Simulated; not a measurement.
Series: H-ended Ge [110] rods of face-fused adamantane cages. All species are isolated molecules in the gas phase. Each species was relaxed from one start; no search for lower structures was made at this level. All members: neutral, multiplicity 1. Level: PBE-D3(BJ)/def2-SVP.  The removal energy is E(N − 1 electrons) − E(N electrons) at the parent's geometry; ε(HOMO) is measured against the vacuum level.

| species | −ε(HOMO) (eV) | vertical ionisation energy (Delta-SCF) (eV) |
|---|---|---|
| Ge26H32 rod of 5 cages | 5.60 | 6.87 |
| Ge22H28 rod of 4 cages | 5.72 | 7.08 |
| Ge18H24 rod of 3 cages | 5.91 | withheld |
| Ge14H20 rod of 2 cages | 6.09 | 7.68 |
| Ge10H16 rod of 1 cage | 6.53 | 8.28 |

Q: Fit vertical ionisation energy (Delta-SCF) = a + b·x to the 4 complete rows by least squares, with x = −ε(HOMO) in eV. Give a, b and the rms residual, and predict the withheld value.

A: Means of the 4 rows: x̄ = 5.985, ȳ = 7.4775 eV. Σ(x − x̄)² = 0.5265 and Σ(x − x̄)(y − ȳ) = 0.79785, so b = 1.515 and a = ȳ − b·x̄ = -1.590 eV. The rms residual is 0.028 eV. At x = 5.91 the line gives 7.36 eV. The run for Ge18H24 rod of 3 cages gave 7.38 eV, so the line is off by 0.02 eV, within twice the rms residual.

Codes: unnamed code.
